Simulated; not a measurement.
Question: These are the eigenvalues of the occupied orbitals of an atom or ion with whole-number occupations (hartree). All-electron calculation, Dirac Kohn-Sham, PBE, spin-unpolarised, spherical densities, point nucleus. Program: a radial shooting solver on a logarithmic mesh with Libxc functionals.

orbital  eigenvalue
1s1/2     -4628.513
2s1/2     -983.9041
2p1/2     -954.6313
2p3/2     -797.2436
3s1/2     -346.8074
3p1/2     -334.0129
3p3/2     -296.0049
3d3/2     -276.8232
3d5/2     -269.0753
4s1/2     -170.1910
4p1/2     -164.5490
4p3/2     -151.2843

Which element is it, and in what charge state? The configuration may be excited. Open shells, if any, are shared by 2j + 1.

Answer: Z = 94, plutonium, charge +62: Pu62+ in [Ar] 3d10 4s2 4p2. The list shows which subshells hold electrons but not how many an open one holds; the 1s level, -4628.5 hartree, gives Z - s = 96.2 by -(Z - s)^2/2, which with screening and relativity narrows Z to a few neighbours, and the depths of the outer levels then fix element, charge and occupations together.

Run time: the run behind this took 0.13 s of wall time on one thread (processor not recorded).
